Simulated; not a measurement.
Reactions of CH₅ClOSSi (`OC[SiH](S)Cl`).

Computed with an electronic-structure code on PBE0-D4/def2-TZVP structures; ΔE is electronic, products minus reactants. CCSD(T)/CBS is the MP2 limit (def2-TZVPP, def2-QZVPP) plus CCSD(T) − MP2 in def2-TZVPP, frozen cores. This one scheme is used for every species. Double bonds are as drawn, so ΔE can hold a change between cis and trans. DFT in def2-TZVPP. No spin–orbit coupling; open shells (•) take unrestricted orbitals. Elements past krypton have def2 core potentials. For In outer-core shells are correlated without core-valence functions, which leaves a few kJ/mol of doubt a bond. Each species was taken in one conformer, which may not be the lowest.

```
                                                               reaction  ωB97X-V (kcal/mol)  CCSD(T)/CBS(def2) (kcal/mol)
`OC[SiH](S)Cl` + `[CH3][InH][CH3]` → `C[SiH](S)Cl` + `[CH3][InH][CH2]O`                 0.8                           0.7
                       `OC[SiH](S)Cl` + `NBCl` → `OCNBCl` + `S[SiH2]Cl`                 9.1                           9.6
                               `OC[SiH](S)Cl` → `[CH2]O`• + `S[SiH]Cl`•                83.8                          84.7
                               `OC[SiH](S)Cl` + H₂ → `OC[SiH2]Cl` + H₂S                10.2                          11.0
                           `OC[SiH](S)Cl` + HCl → `S[SiH](Cl)CCl` + H₂O                -7.5                          -9.8
                           `OC[SiH](S)Cl` + H₂S → `S[SiH](S)Cl` + CH₃OH               -14.9                         -15.8
                             `OC[SiH](S)Cl` + H–F → `OC[SiH](F)S` + HCl               -10.1                          -8.8
                                     `OC[SiH](S)Cl` → `OCS` + `[SiH]Cl`                73.1                          71.1
     `OC[SiH](S)Cl` + `F/C=C/[SiH3]` → `OC[SiH2]Cl` + `F/C(S)=C\[SiH3]`                25.4                          26.4
                         `OC[SiH](S)Cl` + `OCO` → `OCOCO` + `S[SiH2]Cl`                 7.2                           8.7
```

Largest T1 diagnostic: 0.016, for `[CH2]O`•.

Wall times of runs on species here (2 to 11 atoms): PBE0-D4/def2-TZVPP single point (25 runs), 0.05 to 5.5 s each; wB97X-V/def2-TZVPP single point (25 runs), 0.15 to 14 s each; MP2/def2-QZVPP single point (17 runs), 3.6 to 25 s each; PBE0-D4/def2-TZVP vibrational analysis (19 runs), 0.15 s to 2.9 min each. They ran on 2 to 4 threads of various AMD EPYC, Arm Neoverse and Intel Xeon processors (where recorded). Some hosts were shared, and the program was a development build.
